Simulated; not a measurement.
Species: the ruthenium ion Ru3+. Configuration: [Ar] 3d10 4s2 4p5.75 4d5 4f0.25 (fractional occupations, a model configuration). Method: scalar-relativistic Kohn-Sham, exchange-only r2SCAN, spin-unpolarised, spherical densities, finite nucleus; meta-GGA in the generalised Kohn-Sham scheme; Fermi nuclear charge, rms radius 4.4809 fm; computed with a radial shooting solver on a logarithmic mesh with Libxc functionals.

Radial electron density D(r) = 4 pi r^2 rho(r):

```
   r/bohr * D(r) (the largest magnitude, 67.6, reaches the edge; | marks zero)
 0.001792 | *
 0.002429 |   *
 0.003292 |     *
 0.004426 |         *
 0.005999 |              *
  0.00813 |                      *
  0.01093 |                              *
  0.01481 |                                      *
  0.01992 |                                            *
  0.02699 |                                            *
  0.03658 |                                        *
  0.04919 |                                      *
  0.06666 |                                            *
  0.08962 |                                                      *
   0.1215 |                                                     *
   0.1646 |                                        *
   0.2213 |                                    *
   0.2999 |                                           *
   0.4065 |                                    *
   0.5465 |                 *
   0.7407 |          *
   0.9959 |          *
     1.35 |      *
    1.829 |  *
    2.459 |*
    3.333 *
    4.517 *
    6.073 *
    8.231 *
    11.07 *
```

D(r) has 4 maxima, at r = 0.0236, 0.104, 0.320, 0.942 bohr, and minima at 0.0469, 0.206, 0.753 bohr, inside which lie 2.02, 11.11, 29.13 electrons.

The calculation behind this took 0.09 s of wall time on one thread (processor not recorded).
